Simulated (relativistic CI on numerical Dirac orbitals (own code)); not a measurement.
**One change at a time: Ra XVIII**

Base calculation: Dirac-Coulomb-Breit CI, KLI orbitals optimised for each configuration, model QED (radiative potential, 1s self-energy scaled to tabulated hydrogen-like ionisation energies), unscaled Slater integrals.

CI space (outside the closed core [Kr] 4d10 4f14): 5s²5p⁶5d³, 5s²5p⁶5d²5f, 5s²5p⁵5d⁴, 5s²5p⁶5d²6s, 5s²5p⁶5d²5g, 5s5p⁶5d⁴, 5s²5p⁶5d²6p, 5s²5p⁶5d5f6s, 5s²5p⁶5d6s6p, 5s²5p⁶5d²6d, 5s²5p⁶5d5f², 5s²5p⁶5f³, 5s²5p⁶5f²6s, 5s²5p⁶5f²5g, 5s²5p⁶5f²6p, 5s²5p⁶5d6s², 5s²5p⁶5f6s², 5s²5p⁶5g6s², 5s²5p⁶6s²6p, 5s²5p⁶5d5f6p, 5s²5p⁶5f6s6p, 5s²5p⁶5f5g6p, 5s²5p⁶5f6p², 5s²5p⁶5d5g², 5s²5p⁶5f5g², 5s²5p⁶5g²6s, 5s²5p⁶5g³, 5s²5p⁶5g²6p, 5p⁶5d⁵, 5p⁵5d⁶. Double excitations out of closed p, d and f shells are left out; levels of such configurations are missing from the list, as are those of other unlisted configurations, and high levels can miss mixing partners. These lack a partner that the ground configuration has and come out too high: 5s²5p⁶5d²6d.

The lowest level and the first level of each name with at least 55 % of one term (blank where a level has no safe partner in the second run):

```tsv
Level	Base (cm⁻¹)	Shift (cm⁻¹)
5s²5p⁶5d³ ⁴F3/2	0	0
5s²5p⁶5d³ ⁴F5/2	44763	-1006
5s²5p⁶5d³ ⁴P1/2	62983	+1271
5s²5p⁶5d³ ⁴P5/2	93680	+2069
5s²5p⁶5d³ ²P1/2	122671	+1566
5s²5p⁶5d³ ²D5/2	129538	+2188
5s²5p⁶5d³ ²H11/2	130054	-1346
5s²5p⁶5d³ ²F7/2	142792	+1667
5s²5p⁶5d²6s ⁴F3/2	720007	
5s²5p⁶5d²6s ⁴P1/2	755563	
5s²5p⁶5d²6s ⁴F7/2	775094	
5s²5p⁶5d²6s ⁴P3/2	792651	
5s²5p⁵5d⁴ ⁴I°15/2	801747	-4912
```

At this charge energies of transitions that change n are usually good to better than 1 %, and those within a shell (Δn = 0) to a few per cent. Terms inside the open d or f shell come out 10 to 20 % too wide with unscaled integrals.

One thing was changed in a second run, which moved the levels as shown. Which?
A. Breit term removed
B. one mean potential for all configurations
C. only the first 3 configurations
D. P86 correlation estimate
E. QED terms removed

C. Only the first 3 configurations. With fewer configurations the levels that remain lose their mixing partners.

LS names give the leading component of a level, which can be under half, so a name can repeat, a term be missing and a line seem to break the LS rules.

Of two timed runs behind this, the shorter took 0.54 s of wall time and the longer 4.9 s, on one thread of Arm Neoverse N1. The hosts were shared, so the times are rough.
